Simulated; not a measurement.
`C[Se][GaH][F]` + `O[SiH3]` → `[F][GaH][O][SiH3]` + `C[SeH]` at 500 K and 1 bar (ligand exchange at a Ga–Se bond).

Program: an electronic-structure code. Geometries: PBE0-D4/def2-TZVP. ΔE: electronic, gas phase. CBS: MP2 limit from def2 TZ/QZ plus the TZ coupled-cluster correction, frozen cores. For Ga, Se outer-core shells are correlated without core-valence functions, which leaves a few kJ/mol of doubt a bond. Scalar relativity is left out up to krypton. One conformer a species, not always the lowest.

```
            species  CCSD(T)/CBS energy (Eh)  H − E (kJ/mol)  S (J/(mol·K))
    `C[Se][GaH][F]`              -4464.97288           166.2          414.0
          `O[SiH3]`               -366.69042           127.5          292.9
`[F][GaH][O][SiH3]`              -2390.49581           143.9          417.4
           `C[SeH]`              -2441.15625           142.1          299.3
```

H − E and S are ideal-gas, rigid-rotor, harmonic terms from PBE0-D4/def2-TZVP, for one conformer and one mirror image of each species. 1 Eh = 2625.50 kJ/mol, R = 8.31446 J/(mol·K).

Question: By hand: ΔE, ΔH, ΔS and ΔG.

Answer: ΔE = (-2390.49581) + (-2441.15625) − (-4464.97288) − (-366.69042) = 0.01124 Eh = 29.5 kJ/mol. Δ(H − E) = 143.9 + 142.1 − 166.2 − 127.5 = -7.7, so ΔH = 21.8 kJ/mol. ΔS = 417.4 + 299.3 − 414.0 − 292.9 = 9.8 J/(mol·K). ΔG = 21.8 − 500 × (9.8)/1000 = 16.9 kJ/mol.

Question: By hand: the equilibrium constant, and the temperature at which ΔG would vanish if ΔH and ΔS stayed fixed.

Answer: log₁₀ K = −ΔG/(RT ln 10) = -1.8. ΔG = 0 at ΔH/ΔS = 2224 K, though so small a ΔS makes that figure unsure.

The number of gas molecules stays the same, so ΔS is small and ΔH decides. A doubt of 5 kJ/mol in ΔE shifts log₁₀ K by 0.5 here. Other conformers and mirror images would add mixing entropy, several J/(mol·K) or more a flexible species. Modes under 60 cm⁻¹, often nearly free rotors, make the harmonic entropy too high. These are equilibria of isolated gas molecules and say nothing of rates. Largest T1 diagnostic: 0.014 (customary marks: 0.02 for closed shells, 0.045 for open ones).

Wall-clock times of runs on species here (6 to 8 atoms): PBE0-D4/def2-TZVP relaxation (4 runs), 6 s to 2 min each on 2 to 4 threads, plus one NVIDIA H100 GPU for one of the runs; PBE0-D4/def2-TZVP vibrational analysis (4 runs), 22 s to 2.2 min each on 2 to 4 threads, plus one NVIDIA H100 GPU for one of the runs. The processor was AMD EPYC 7R13 (where recorded). Some hosts and some GPUs were shared with other jobs. The program was a development build.
